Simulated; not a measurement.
The gradient vanishes at this geometry of FH3Si2 (point group Cs).

```xyz
6

Si    -1.0064     0.0557    -0.1702
Si     1.1063    -0.0570     0.1617
F     -2.1057    -0.1130     1.0025
H     -1.6962     0.2928    -1.4642
H      1.9854     0.1197    -1.0222
H      1.7168    -0.2982     1.4923
```
Charge 0, spin multiplicity 1.

Problem. Minimum or saddle, according to PBE/def2-TZVP, restricted?

Solution. First-order saddle, 338i cm⁻¹. Vibrational wavenumbers (cm⁻¹): 338i, 177, 353, 444, 485, 562, 767, 836, 886, 2205, 2214, 2243. The lowest imaginary mode moves mainly H6, H4, H5. Stepping along it and relaxing lowers the energy by 15.80 kJ/mol: the bonds are kept (that point against this one: Si–Si 2.21 against 2.14 Å; sorted bond angles differing by up to 14°; F–Si–Si–H torsions 47/164° against 0/180°), and the point group is then C1 (minimum). Another start of this set ends 0.77 kJ/mol lower than the final point (F[Si][SiH3]; Cs).
